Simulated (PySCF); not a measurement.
nitrogen atom (N), quartet; DF-MP2/cc-pVDZ run with PySCF.

This input is right and runs as meant.

Input for PySCF:
```python
from pyscf import gto, scf, mp

mol = gto.Mole()
mol.atom = '''
    N     0.000000    0.000000    0.000000
'''
mol.basis = 'cc-pvdz'
mol.charge = 0
mol.spin = 3
mol.verbose = 4
mol.build()

mf = scf.UHF(mol)
mf = mf.density_fit(auxbasis='def2-universal-jkfit')
mf.kernel()

pt = mp.MP2(mf, frozen=1)
pt.kernel()
print('E(MP2) = %.10f' % pt.e_tot)
```

It converges to -54.46191 Eh.

Edit:
```diff
-pt = mp.MP2(mf, frozen=1)
+pt = mp.MP2(mf)
 pt.kernel()
+pt.frozen = 1
 print('E(MP2) = %.10f' % pt.e_tot)
```

Predict the outcome of the edited job.

frozen was set behind kernel(). The run ends without an error, but with the wrong result: -54.46350 Eh against -54.46191 Eh for the correct input (-0.99 kcal/mol). Signs: MP2 correlation energy -0.0724 Eh in place of -0.0708 Eh.

Edit:
```diff
-pt = mp.MP2(mf, frozen=1)
+pt = mp.MP2(mf, frozen=[1])
 pt.kernel()
```

What does the program do after this edit?

The frozen orbitals were listed from 1, but PySCF counts from 0. The run ends without an error, but with the wrong result: -54.41005 Eh against -54.46191 Eh for the correct input (32.55 kcal/mol). Signs: MP2 correlation energy -0.0189 Eh in place of -0.0708 Eh.

Edit:
```diff
-pt = mp.MP2(mf, frozen=1)
+pt = mp.MP2(mf)
 pt.kernel()
```

What does the program do after this edit?

frozen was left out, so core electrons are correlated in a valence basis. The run ends without an error, but with the wrong result: -54.46350 Eh against -54.46191 Eh for the correct input (-0.99 kcal/mol). Signs: MP2 correlation energy -0.0724 Eh in place of -0.0708 Eh.
